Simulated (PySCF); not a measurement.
Task: Write a Z-matrix for `[SiH2]1C[SiH](C)C1` as optimised with PBE0-D3(BJ)/def2-SVP.

Result: 
Z-matrix in Å and degrees, rows numbered from 1:
```
C 
Si  1  1.8761
C   2  1.9091  1  113.11
Si  3  1.9040  2   87.89  1  -111.76
C   4  1.9039  3   92.04  2    -4.81
H   1  1.1008  2  110.88  3   -69.23
H   1  1.1015  2  110.31  3    50.38
H   1  1.1012  2  111.29  3   170.35
H   2  1.4986  1  110.30  3   128.51
H   3  1.1010  2  114.67  1   132.55
H   3  1.1008  2  115.39  1     5.90
H   4  1.4969  3  114.58  2  -123.01
H   4  1.4969  3  113.23  2   111.67
H   5  1.1013  2  114.10  1  -133.46
H   5  1.1006  2  115.98  1    -6.81
```

Si4 (SiH2 silicon) has angles from 92.0° to 114.6°. Si2 (SiH silicon) has angles from 91.7° to 113.6°. The C–Si distances run from 1.876 Å (C1–Si2, drawn single) to 1.909 Å (Si2–C3, drawn single), a spread of 0.033 Å. The 4-membered ring Si2–C3–Si4–C5 has internal angles of 87.9° to 92.0° (sum 360°, against 360° for a flat polygon); it is slightly puckered (a soft mode that the optimisation may not have finished), 0.04 Å rms from its mean plane, widest ring torsion 5°.

Theory: PBE0-D3(BJ)/def2-SVP geometry optimisation, gas phase in PySCF.

Not checked by PBE0-D3(BJ)/def2-SVP frequencies.

Time: 56 s wall; peak memory 0.51 GiB. Hardware: Arm Neoverse N1, one thread, no GPU, shared host with 64 logical CPUs at a one-minute load of 60. These figures are those of the optimisation.
